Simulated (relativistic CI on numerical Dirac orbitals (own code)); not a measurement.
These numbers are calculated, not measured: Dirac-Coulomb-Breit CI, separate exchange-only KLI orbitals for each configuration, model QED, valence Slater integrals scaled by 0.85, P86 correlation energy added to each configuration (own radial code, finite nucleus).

Configuration list (outside the closed core [Rn]): 5f14.7s, 5f14.6d, 5f14.7p, 5f14.7d, 5f14.7f, 5f14.8s, 5f13.7s2, 5f13.7s.6d, 5f14.8p, 5f14.6f, 5f14.9s, 5f14.8d, 5f14.9p, 5f14.5g, 5f14.10s, 5f14.9d, 5f13.7s.5g, 5f13.7s.7p, 5f13.7s.8p, 5f13.7s.6f, 5f13.7s.8s. Double excitations out of closed p, d and f shells are left out; levels of such configurations are missing from the list, as are those of other unlisted configurations, and high levels can miss mixing partners.

Correlation outside the listed configurations is missing or only estimated: errors of thousands of cm⁻¹ between configurations and terms are usual at this charge. Rates and lifetimes follow the computed energies and can be off by large factors. The fine structure of a lone outer electron comes out too small, for d and f at times inverted, and misplaced configurations move strength between like terms.

Outline of the computed level scheme of Lr III. Lowest level of each configuration: 5f14.7s 2S_1/2 at 0.0000 eV; 5f14.6d 2D_3/2 at 1.9736 eV; 5f14.7p 2P°_1/2 at 4.7940 eV; 5f13.7s.6d 4P°_5/2 at 9.9936 eV; 5f13.7s2 2F°_7/2 at 10.7028 eV; 5f14.8s 2S_1/2 at 10.7790 eV; 5f14.7d 2D_3/2 at 11.8437 eV; 5f14.8p 2P°_1/2 at 12.5119 eV; 5f14.6f 2F°_5/2 at 13.1969 eV.

Some strong electric-dipole decays among the lowest 45 levels: 5f14.6f 2F°_7/2 → 5f14.6d 2D_5/2 (2.0e+09 s⁻¹); 5f14.6f 2F°_5/2 → 5f14.6d 2D_3/2 (1.7e+09 s⁻¹); 5f14.7d 2D_3/2 → 5f14.7p 2P°_1/2 (9.5e+08 s⁻¹); 5f14.7d 2D_5/2 → 5f14.7p 2P°_3/2 (8.7e+08 s⁻¹); 5f14.7p 2P°_3/2 → 5f14.7s 2S_1/2 (8.3e+08 s⁻¹); 5f13.7s.6d 2P°_1/2 → 5f14.7s 2S_1/2 (4.8e+08 s⁻¹); 5f14.8s 2S_1/2 → 5f14.7p 2P°_3/2 (4.5e+08 s⁻¹); 5f14.7p 2P°_1/2 → 5f14.7s 2S_1/2 (3.5e+08 s⁻¹).

Rates of lines that live on the mixing of spin multiplicities can be off by large factors.

LS names give the leading component of a level, which can be under half, so a name can repeat, a term be missing and a line seem to break the LS rules.

Timing: the run behind this took 3.9 s of wall time on one thread of Intel Xeon 6975P-C (Granite Rapids). The host was shared, so the time is rough.
